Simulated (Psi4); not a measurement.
CH3Te, charge +1, singlet, at a GFN2-xTB geometry (a state made from the parent by changing its charge) (all electrons, no relativity); Psi4 with HF/STO-3G.

The Psi4 input:
```
memory 2 GB

molecule mol {
1 1
C    -1.785852   -0.113509    0.031210
Te    0.329673    0.016821   -0.004335
H    -2.161481   -0.847544   -0.699403
H    -2.169326   -0.241435    1.056043
H    -2.097054    0.895318   -0.318501
}

set {
  basis sto-3g
  reference rhf
  scf_type pk
  puream true
  d_convergence 1e-8
}

energy('scf')
print_variables()
```

The log (banner, timings and long lists left out):

```
   => Loading Basis Set <=

    Name: STO-3G
    Role: ORBITAL
    Keyword: BASIS

         ---------------------------------------------------------
                                   SCF
               by Justin Turney, Rob Parrish, Andy Simmonett
                          and Daniel G. A. Smith
                              RHF Reference
         ---------------------------------------------------------

  ==> Geometry <==

    Molecular point group: c1
    Full point group: C1

    Geometry (in Angstrom), charge = 1, multiplicity = 1:

       Center              X                  Y                   Z               Mass
    ------------   -----------------  -----------------  -----------------  -----------------
         C           -1.888785982299    -0.117841225752     0.032246268197    12.000000000000
         TE           0.226739017701     0.012488774248    -0.003298731803   129.906222748000
         H           -2.264414982299    -0.851876225752    -0.698366731803     1.007825032230
         H           -2.272259982299    -0.245767225752     1.057079268197     1.007825032230
         H           -2.199987982299     0.890985774248    -0.317464731803     1.007825032230

  Running in c1 symmetry.

  Rotational constants: A =      5.11411  B =      0.25345  C =      0.25277 [cm^-1]
  Rotational constants: A = 153317.01125  B =   7598.29539  C =   7577.82100 [MHz]
  Nuclear repulsion =  118.147608068117023

  Charge       = 1
  Multiplicity = 1
  Electrons    = 60
  Nalpha       = 30
  Nbeta        = 30

  ==> Algorithm <==

  SCF Algorithm Type is PK.
  DIIS enabled.
  MOM disabled.
  Fractional occupation disabled.
  Guess Type is SAD.
  Energy threshold   = 1.00e-06
  Density threshold  = 1.00e-08
  Integral threshold = 1.00e-12

  ==> Primary Basis <==

  Basis Set: STO-3G
    Blend: STO-3G
    Number of shells: 17
    Number of basis functions: 35
    Number of Cartesian functions: 37
    Spherical Harmonics?: true
    Max angular momentum: 2

  ==> Integral Setup <==

  Using in-core PK algorithm.
   Calculation information:
      Number of atoms:                   5
      Number of AO shells:              17
      Number of primitives:             51
      Number of atomic orbitals:        37
      Number of basis functions:        35

      Integral cutoff                 1.00e-12
      Number of threads:                 1

  Performing in-core PK
  Using 397530 doubles for integral storage.
  We computed 10876 shell quartets total.
[...]
   @RHF iter   2: -6585.96440024281947   -1.46694e-01   5.90311e-03 ADIIS/DIIS
   @RHF iter   3: -6585.99600326624750   -3.16030e-02   8.16820e-04 ADIIS/DIIS
   @RHF iter   4: -6585.99808416664655   -2.08090e-03   3.20629e-04 ADIIS/DIIS
   @RHF iter   5: -6585.99845161699250   -3.67450e-04   4.08253e-05 DIIS
   @RHF iter   6: -6585.99845740336150   -5.78637e-06   1.31466e-05 DIIS
   @RHF iter   7: -6585.99845858833760   -1.18498e-06   6.08336e-06 DIIS
   @RHF iter   8: -6585.99845890873348   -3.20396e-07   6.00118e-07 DIIS
   @RHF iter   9: -6585.99845891003497   -1.30149e-09   1.05604e-07 DIIS
   @RHF iter  10: -6585.99845891007135   -3.63798e-11   2.17251e-08 DIIS
   @RHF iter  11: -6585.99845891006953    1.81899e-12   1.40822e-09 DIIS
  Energy and wave function converged.

  ==> Post-Iterations <==

    Orbital Energies [Eh]
    ---------------------

    Doubly Occupied:

[...]
    Virtual:

[...]
    Final Occupation by Irrep:
              A
    DOCC [    30 ]
    NA   [    30 ]
    NB   [    30 ]

  @RHF Final Energy: -6585.99845891006953

   => Energetics <=

    Nuclear Repulsion Energy =            118.1476080681170231
    One-Electron Energy =               -9298.0717571407876676
    Two-Electron Energy =                2593.9256901626008585
    Total Energy =                      -6585.9984589100695302

Computation Completed

Properties will be evaluated at   0.000000,   0.000000,   0.000000 [a0]

Properties computed using the SCF density matrix

 Multipole Moments:

 ------------------------------------------------------------------------------------
     Multipole            Electronic (a.u.)      Nuclear  (a.u.)        Total (a.u.)
 ------------------------------------------------------------------------------------

 L = 1.  Multiply by 2.5417464519 to convert [e a0] to [Debye]
 Dipole X            :         10.9491876          -11.8654957           -0.9163081
 Dipole Y            :          0.4744259           -0.4994334           -0.0250075
 Dipole Z            :         -0.1148746            0.1194144            0.0045398
 Magnitude           :                                                    0.9166605

 ------------------------------------------------------------------------------------

  Variable Map:
  ----------------------------------------------------------------------------
[...]
  Array Variable Map:
  ----------------------------------------------------------------------------
[...]
[...]
```
